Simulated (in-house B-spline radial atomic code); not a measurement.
Ionisation energies along the 72-electron series, configuration 1s2 2s2 2p6 3s2 3p6 3d10 4s2 4p6 4d10 4f14 5s2 5p6 5d3/2(4), as differences of self-consistent energies. Dirac energy differences include first-order Breit, QED and recoil terms. NIST's values go from ground level to ground level; the uncertainty of those that are theory runs from under 0.1 % in few-electron ions to several per cent in heavy many-electron ones. Computed with a B-spline radial code for spherical atoms: Dirac-Hartree-Fock, jj configuration that fills j = l - 1/2 first, finite nuclei.

For ions that NIST doesn't list, the configuration is carried over from the isoelectronic series.

A number in brackets counts the electrons of a j subshell.

```
  ion  configuration after  ionisation energy (eV)  IE/(q+1)² (eV)  -ε less Coulomb ΔSCF (eV)  Breit and QED recoil part (eV)  tabulated value (eV)    tabulated kind  computed minus tabulated (eV)
Cm24+   [Xe] 4f14 5d3/2(3)                   657.4          1.0518                    0.74242                         -0.4148                   657  tabulated theory                            0.4
Bk25+   [Xe] 4f14 5d3/2(3)                   700.4          1.0361                    0.74637                        -0.45353                   700  tabulated theory                            0.4
Cf26+   [Xe] 4f14 5d3/2(3)                   744.7          1.0215                    0.75037                        -0.49427                   744  tabulated theory                            0.7
Es27+   [Xe] 4f14 5d3/2(3)                   790.2          1.0079                    0.75441                        -0.53706                   790  tabulated theory                            0.2
Fm28+   [Xe] 4f14 5d3/2(3)                   836.8         0.99506                     0.7585                        -0.58194                   837  tabulated theory                           -0.2
Md29+   [Xe] 4f14 5d3/2(3)                   884.7         0.98301                    0.76262                        -0.62897                   885  tabulated theory                           -0.3
No30+   [Xe] 4f14 5d3/2(3)                   933.8         0.97167                    0.76677                        -0.67818                   934  tabulated theory                           -0.2
Lr31+   [Xe] 4f14 5d3/2(3)                   984.0         0.96098                    0.77094                        -0.72964                   985  tabulated theory                           -1.0
Rf32+   [Xe] 4f14 5d3/2(3)                  1035.5         0.95088                    0.77514                        -0.78336                  1036  tabulated theory                           -0.5
Db33+   [Xe] 4f14 5d3/2(3)                  1088.2         0.94132                    0.77936                        -0.83941                  1089  tabulated theory                           -0.8
Sg34+   [Xe] 4f14 5d3/2(3)                  1142.0         0.93227                    0.78359                        -0.89783                  1143  tabulated theory                           -1.0
Bh35+   [Xe] 4f14 5d3/2(3)                  1197.1         0.92369                    0.78784                        -0.95867                  1197  tabulated theory                            0.1
Hs36+   [Xe] 4f14 5d3/2(3)                  1253.4         0.91553                     0.7921                          -1.022                  1253  tabulated theory                            0.4
Mt37+   [Xe] 4f14 5d3/2(3)                  1310.8         0.90778                    0.79638                         -1.0879                  1311  tabulated theory                           -0.2
Ds38+   [Xe] 4f14 5d3/2(3)                  1369.5          0.9004                    0.80068                         -1.1563                  1369  tabulated theory                            0.5
Rg39+   [Xe] 4f14 5d3/2(3)                  1429.4         0.89337                    0.80497                         -1.2273                     -                 -                              -
Cn40+   [Xe] 4f14 5d3/2(3)                  1490.5         0.88667                    0.80928                         -1.3009                     -                 -                              -
Fl42+   [Xe] 4f14 5d3/2(3)                  1616.3         0.87415                    0.81793                         -1.4562                     -                 -                              -
Mc43+   [Xe] 4f14 5d3/2(3)                  1681.0          0.8683                    0.82226                         -1.5379                     -                 -                              -
Lv44+   [Xe] 4f14 5d3/2(3)                  1747.0          0.8627                    0.82659                         -1.6224                     -                 -                              -
Ts45+   [Xe] 4f14 5d3/2(3)                  1814.1         0.85733                    0.83093                         -1.7097                     -                 -                              -
Og46+   [Xe] 4f14 5d3/2(3)                  1882.5         0.85219                    0.83527                         -1.7998                     -                 -                              -
```

Timing: 44 timed runs behind this took 0.64 to 1.7 s of wall time each (median 1 s), on one thread (processor not recorded).
